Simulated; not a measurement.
Values are calculated unless marked as measured or tabulated.
Task: Numerical settings for the thorium ion Th3+, [Rn] 5f1. Level of theory: Dirac Kohn-Sham, PBE, spin-unpolarised, spherical densities, point nucleus; open shells fill j = l - 1/2 first (a radial shooting solver on a logarithmic mesh with Libxc functionals). The defaults (mesh step 0.008 in ln r, mesh end at 40 bohr or more with all orbitals vanishing there, Anderson mixing 0.5 over 9 steps, residual threshold near 1e-9 with the energy settled to 1e-9 hartree or 1e-11 of itself, here a cap of 90 iterations) give E = -26535.217 hartree and 5f5/2 at -22.816 eV in 15 iterations. Run on one thread of a shared host, so times are rough (Intel(R) Xeon(R) Platinum 8488C): 0.36 s of CPU time, 0.36 s wall, 15 iterations on 2546 mesh points. One setting is changed at a time: mesh step in ln r 0.003; mesh step in ln r 0.05; mesh step in ln r 0.2; mesh end (bohr) 1; mesh end (bohr) 12; residual threshold 1e-05; residual threshold 1e-16; mixing 1; linear mixing, mixing 0.05; linear mixing, mixing 0.8; mixing history 2; iteration cap 8. Which runs fail to converge, and which converge to a wrong energy?

Result: Not converged within the cap: mesh step in ln r 0.2; residual threshold 1e-16; linear mixing, mixing 0.05; iteration cap 8. Settled on a wrong energy, with an occupied level pushed above zero by the early mesh end: mesh end (bohr) 1 (+391 hartree). Apart from these: no run marked as converged misses the energy by more than 1 mhartree.
